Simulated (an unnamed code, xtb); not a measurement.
GFN2-xTB against PBE0-D3(BJ) for C6H6S (SMILES S1C=CC=CC=C1), multiplicity 1. Each level is taken at its own relaxed geometries (xtb for GFN2-xTB; the unnamed code for the rest; where no basis is named, def2-TZVP; DFT functionals carry a dispersion term only where D3 is named).

The structure compared is the lowest at PBE0-D3(BJ) among those that both levels reach and that pass the checks made (modes over 15 cm⁻¹, clear bonding, no singlet with degenerate open orbitals and, where defined, T1 under 0.022 for singlets or 0.03 for open shells and <S²> within 0.1 of the pure value). Its geometry at PBE0-D3(BJ):

```xyz
13

S      0.0018    -1.7725     1.0508
C      1.3350    -1.1612     0.0756
C      1.5353     0.1376    -0.1679
C      0.6732     1.2340     0.2056
C     -0.6745     1.2331     0.2066
C     -1.5357     0.1357    -0.1656
C     -1.3334    -1.1628     0.0775
H      2.0200    -1.9079    -0.3131
H      2.4362     0.4050    -0.7172
H      1.1687     2.1844     0.3849
H     -1.1708     2.1830     0.3868
H     -2.4377     0.4020    -0.7136
H     -2.0181    -1.9104    -0.3104
```
Charge 0, spin multiplicity 1.

| quantity | GFN2-xTB | PBE0-D3(BJ) | GFN2-xTB − PBE0-D3(BJ) |
|---|---|---|---|
| shortest C–C bond (Å) | 1.330 | 1.336 | -0.007 |
| longest C–C bond (Å) | 1.447 | 1.444 | +0.003 |
| mean C–H bond (Å) | 1.082 | 1.087 | -0.004 |
| mean S–C bond (Å) | 1.774 | 1.761 | +0.013 |
| highest mode (cm⁻¹) | 3068 | 3186 | -117 |
| harmonic zero-point energy (kcal/mol) | 60.61 | 63.15 | -2.54 |

The ab initio and DFT runs are restricted. Only some starts were tried; other isomers or loose complexes may lie lower. Modes are matched by rank, not by symmetry. 

PBE0-D3(BJ) is itself an approximate functional, so these are differences between two approximations. Differences are taken before rounding.
Bonds are judged by distance (1.2 times the sum of covalent radii, 1.32 for bridging hydrogen, 1.5 where pieces are held stiffly; atoms across a flat four-ring of two O, N, S or halogen bridges, and doubly bridged s-block atoms, are not joined).
